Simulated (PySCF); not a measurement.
Structure problem from calculated spectra and properties.

Elements present: C, H, P, S and Si. Monoisotopic mass: 150.0088 u.

| Quantity | Value |
| --- | --- |
| Rotational structure | rotational constants A, B, C: 2.002, 0.990, 0.796 GHz [GFN2-xTB] |
| Dipole | 2.10 D [CAM-B3LYP/def2-SVPD] |
| Polarisability | 117.5 au [CAM-B3LYP/def2-SVPD] |
| UV, strongest line | among the 8 lowest singlet transitions: S7 at 6.64 eV (187 nm, f = 0.039) [TDDFT CAM-B3LYP/def2-SVPD] |
| 13C NMR | chemical shifts (computed TMS as zero) by class: 25.7 (2 C), 15.5 (1 C), 9.4 (1 C) ppm [GIAO PBE0/pcSseg-1] |
| 1H NMR | chemical shifts (computed TMS as zero) by class: 2.74 (2 H), 2.44 (2 H), 1.37 (2 H), 1.08 (2 H), 0.95 (3 H) ppm [GIAO PBE0/pcSseg-1] |

Gas-phase values; electronic properties from PySCF, density fitting. Levels stand in brackets. Isolated species at its GFN2-xTB geometry (one conformer only). Each NMR value is the plain mean over a class of atoms that symmetry, rotation or inversion makes alike.

Problem. Which formula fits the mass and the elements?

Solution. C4H11PSSi (calculated 150.0088). No other formula that holds each of these elements comes within 0.0003 u with a fitting electron parity and a possible valence count.

Problem. What is the compound? Reason from the data.

Solution. Numbering: `[CH3:1][CH2:2][Si:3]1([PH2:4])[CH2:5][S:6][CH2:7]1`. 4 carbons fall into 3 classes; from least to most shielded: ring sp3 carbon bound to sulfur [C5/C7] (25.7 ppm, 2 C, up to 5.4 ppm apart in this geometry), chain sp3 carbon bound to silicon [C2] (15.5 ppm), methyl carbon [C1] (9.4 ppm). Hydrogen classes from least to most shielded: 2 H on 2 like atoms (sp3 carbon bound to sulfur), C5/C7 (2.74 ppm), 2 H on 2 like atoms (sp3 carbon bound to sulfur), C5/C7 (2.44 ppm), 2 H on a three-coordinate phosphorus, P4 (1.37 ppm, a mean of values up to 0.5 ppm apart in this geometry), 2 H on an sp3 carbon bound to silicon, C2 (1.08 ppm, a mean of values up to 0.6 ppm apart in this geometry), 3 H on a methyl carbon, C1 (0.95 ppm, a mean of values up to 0.6 ppm apart in this geometry). The optimised geometry has point group C1 and is an asymmetric top. Structure: `CC[Si]1(P)CSC1`. Computed isomers that give other values at the same levels: `CC[P@@]1(=S)C[C@H]1[SiH3]` (13C chemical shifts (computed TMS as zero) by class: 32.4 (1 C), 21.8 (1 C), 11.5 (1 C), 11.1 (1 C) ppm); `[SiH3]P1CCSCC1` (13C chemical shifts (computed TMS as zero) by class: 37.0 (2 C), 28.0 (2 C) ppm); `CS[Si@H](P)C1CC1` (13C chemical shifts (computed TMS as zero) by class: 13.1 (1 C), 7.3 (1 C), 6.7 (1 C), -1.1 (1 C) ppm). The assignments are read from this structure; whether some other isomer fits the data as well wasn't checked.

Shape of the structure used: `[CH3:1][CH2:2][Si:3]1([PH2:4])[CH2:5][S:6][CH2:7]1`: C1–C2–Si3–P4 -41°, H–P4–Si3–C2 84°, H–P4–Si3–C2 177°.

Wall times with 18 atoms in the input: PBE0/pcSseg-1 NMR shielding (4 runs), 31 to 97 s each; TDDFT CAM-B3LYP/def2-SVPD, 2 min. They ran on one thread of various Arm Neoverse processors (where recorded). Each time covers all that its run computed. Some hosts were shared, so the times are rough.
